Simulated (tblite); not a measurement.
C4H5F3GeSi.
SMILES with atom numbers: `[F:1][C:2]([F:3])=[C:4]([F:5])[GeH2:6][C:7]#[C:8][SiH3:9]` (hydrogens: H10, H11 on Ge6; H12, H13, H14 on Si9)

Computed with GFN2-xTB (tblite), gas phase: L-BFGS steps from a force-field or distance-geometry start until the largest atomic force falls under 0.01 eV/Å.

Step 15: E = -785.1668 eV
```
atom  x, y, z in Å  |  force x, y, z in eV/Å
F1     -4.0289   -1.0916    1.2326    0.043   0.039  -0.048
C2     -3.1038   -0.2155    0.8731    0.085   0.047  -0.009
F3     -3.0531    0.8021    1.7355   -0.088  -0.022   0.109
C4     -2.2819   -0.2236   -0.1608   -0.033  -0.022  -0.007
F5     -2.3232   -1.2378   -1.0428    0.004  -0.072  -0.058
Ge6    -0.9587    1.1917   -0.4745    0.013   0.015   0.030
C7      0.7687    0.4439   -0.2715   -0.053   0.009   0.001
C8      1.8740   -0.0318   -0.1356    0.051  -0.039   0.010
Si9     3.5673   -0.7699    0.0660   -0.017  -0.004  -0.012
H10    -1.2124    2.2530    0.5360    0.019   0.076   0.034
H11    -1.1336    1.6988   -1.8694   -0.022  -0.039  -0.053
H12     4.4588   -0.0428   -0.8432   -0.013  -0.031   0.041
H13     3.4689   -2.1876   -0.2961    0.019   0.058   0.028
H14     3.9573   -0.5893    1.4686   -0.008  -0.017  -0.066
```

Step 16: E = -785.1688 eV
```
atom  x, y, z in Å  |  force x, y, z in eV/Å
F1     -4.0275   -1.0983    1.2265    0.015   0.018  -0.042
C2     -3.1058   -0.2165    0.8746    0.074   0.049   0.017
F3     -3.0627    0.7954    1.7427   -0.072   0.010   0.121
C4     -2.2813   -0.2183   -0.1561   -0.001  -0.010  -0.031
F5     -2.3219   -1.2293   -1.0416    0.012  -0.090  -0.076
Ge6    -0.9553    1.1940   -0.4729   -0.070   0.066   0.019
C7      0.7685    0.4436   -0.2752   -0.047   0.013   0.016
C8      1.8731   -0.0315   -0.1356    0.083  -0.057   0.010
Si9     3.5654   -0.7698    0.0657    0.025  -0.024  -0.005
H10    -1.2056    2.2663    0.5313    0.024   0.033   0.009
H11    -1.1388    1.6892   -1.8724   -0.013  -0.035  -0.034
H12     4.4588   -0.0438   -0.8434   -0.023  -0.031   0.045
H13     3.4738   -2.1891   -0.2941    0.008   0.070   0.025
H14     3.9588   -0.5924    1.4684   -0.017  -0.010  -0.074
```

Step 17: E = -785.1709 eV
```
atom  x, y, z in Å  |  force x, y, z in eV/Å
F1     -4.0256   -1.1053    1.2187   -0.009  -0.003  -0.035
C2     -3.1069   -0.2167    0.8768    0.043   0.034   0.041
F3     -3.0750    0.7877    1.7532   -0.038   0.026   0.099
C4     -2.2807   -0.2129   -0.1517    0.031   0.006  -0.049
F5     -2.3201   -1.2211   -1.0417    0.016  -0.073  -0.059
Ge6    -0.9526    1.1978   -0.4708   -0.125   0.094  -0.005
C7      0.7683    0.4432   -0.2788   -0.021   0.010   0.034
C8      1.8725   -0.0318   -0.1357    0.069  -0.055   0.004
Si9     3.5639   -0.7702    0.0653    0.054  -0.033   0.000
H10    -1.1975    2.2822    0.5261    0.026  -0.010  -0.015
H11    -1.1449    1.6777   -1.8764   -0.002  -0.028  -0.008
H12     4.4583   -0.0455   -0.8427   -0.019  -0.020   0.035
H13     3.4794   -2.1897   -0.2913   -0.005   0.053   0.014
H14     3.9601   -0.5960    1.4668   -0.019   0.000  -0.058
```

Problem. Estimate the geometry and energy of step 18. (The exact step hangs on the optimiser's Hessian estimate; all steps are aligned on step 17, rigid shifts and turns removed.)

Solution. E = -785.1724 eV, largest force 0.130 eV/Å
```
atom  x, y, z in Å  |  force x, y, z in eV/Å
F1     -4.0238   -1.1106    1.2116   -0.017  -0.010  -0.029
C2     -3.1068   -0.2163    0.8793    0.014   0.010   0.043
F3     -3.0856    0.7818    1.7633   -0.002   0.017   0.052
C4     -2.2800   -0.2087   -0.1490    0.037   0.017  -0.040
F5     -2.3184   -1.2157   -1.0424    0.016  -0.031  -0.017
Ge6    -0.9523    1.2025   -0.4694   -0.107   0.070  -0.026
C7      0.7682    0.4428   -0.2810    0.003   0.009   0.048
C8      1.8724   -0.0328   -0.1357    0.019  -0.035  -0.005
Si9     3.5636   -0.7710    0.0649    0.046  -0.023   0.001
H10    -1.1905    2.2949    0.5220    0.019  -0.029  -0.023
H11    -1.1499    1.6679   -1.8799    0.004  -0.015   0.005
H12     4.4577   -0.0473   -0.8414   -0.003  -0.003   0.015
H13     3.4838   -2.1892   -0.2889   -0.015   0.013  -0.001
H14     3.9608   -0.5989    1.4644   -0.013   0.010  -0.022
```

The energy changes by -0.0015 eV. The first-order estimate −F·Δx gives -0.0023 eV and the mean of the old and new forces, exact on a quadratic surface, -0.0015 eV. The step makes an angle of 74° with the force vector and moves no atom by more than 0.016 Å.

The cost below is that of the whole relaxation. Hardware: an Arm Neoverse N1 with one thread, on a shared host. Cost: 1.6 s wall.
